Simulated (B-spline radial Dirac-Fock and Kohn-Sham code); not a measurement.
# Electron momentum distribution of Md³⁹⁺: Compton profiles

System: the Md³⁹⁺ ion, 1s2 2s2 2p6 3s2 3p6 3d10 4s2 4p6 4d10 4f14 5s2.

The computed values come from an atomic code on a B-spline grid: the impulse approximation on Dirac-Fock densities. pz is in atomic units of momentum; subshell profiles are per electron, for a selection of subshells; open shells are spread over both j values by their weights.

```
 pz   J total   J 3d5/2   J 4p1/2   J 4f7/2   J 5s1/2
2.1     2.380    0.0224    0.0598    0.0386    0.0805
3.1     2.235    0.0224    0.0575    0.0386    0.0405
4.5     2.061    0.0224    0.0503    0.0383    0.0244
6.6     1.740    0.0222    0.0329    0.0364    0.0206
9.6     1.204    0.0215    0.0118    0.0281   0.00551
 14    0.6843    0.0185   0.00456    0.0133   0.00346
 21    0.3194    0.0109   0.00323   0.00278  0.000659
 30    0.1462   0.00396  0.000643  0.000353  0.000350
 44   0.05616  0.000676  0.000255  1.99e-05  0.000106
 65   0.01949  5.84e-05  0.000158    < 1e-6  1.20e-05
 95  0.007022  3.44e-06  4.57e-05    < 1e-6  9.87e-06
140  0.002372    < 1e-6  9.14e-06    < 1e-6  4.69e-06
```

Q: What is the peak value J(0), and which subshell contributes most to it?

A: J(0) = 2.598. The 5s1/2 subshell gives the largest part, 13 %.

Mean momentum ⟨p⟩ by subshell (a.u.): 1s1/2 135, 2s1/2 47.9, 2p1/2 61.5, 2p3/2 46.2, 3s1/2 23.3, 3p1/2 27.6, 3p3/2 23.1, 3d3/2 27.7, 3d5/2 26.4, 4s1/2 12.7, 4p1/2 14.3, 4p3/2 12.5, 4d3/2 14.2, 4d5/2 13.7, 4f5/2 15.3, 4f7/2 15.0, 5s1/2 7.67.
